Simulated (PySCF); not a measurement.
The same groups moved round the core (styrene silyl+vinyl). Gas-phase values, no solvent. One relaxed conformer stands for each flexible species; it need not be the lowest. Strings in code marks are SMILES.

The four lowest singlet excitations (Tamm–Dancoff). Level of theory: B3LYP-D3(BJ)/def2-TZVP // B3LYP-D3(BJ)/def2-SVP run with PySCF 2.14.0. B3LYP has the VWN-RPA correlation part, as in Gaussian. Excitations are Tamm–Dancoff values on a coarser integration grid. The basis has no diffuse functions, so Rydberg states are missing or too high.

| state | energy (eV) | wavelength (nm) | oscillator strength |
|---|---|---|---|
| S1 | 4.78 | 259 | 0.103 |
| S2 | 4.88 | 254 | 0.006 |
| S3 | 5.00 | 248 | 0.104 |
| S4 | 5.25 | 236 | 0.018 |

Say which member gives these states.
(A) `C=C/C=C(\[SiH3])c1ccccc1` (C–C–C–C torsion -178°, Si–C–C–C torsion -142°)
(B) `C=C/C=C/c1ccc([SiH3])cc1` (C–C–C–C torsion 180°, C–C–C–C torsion -2°)
(C) `C=C/C=C/c1ccccc1[SiH3]` (C–C–C–C torsion 180°, C–C–C–C torsion -11°)
(D) `C=CC(=C)c1ccc([SiH3])cc1` (C–C–C–C torsion -170°, C–C–C–C torsion -127°)

D, `C=CC(=C)c1ccc([SiH3])cc1` (C–C–C–C torsion -170°, C–C–C–C torsion -127°)
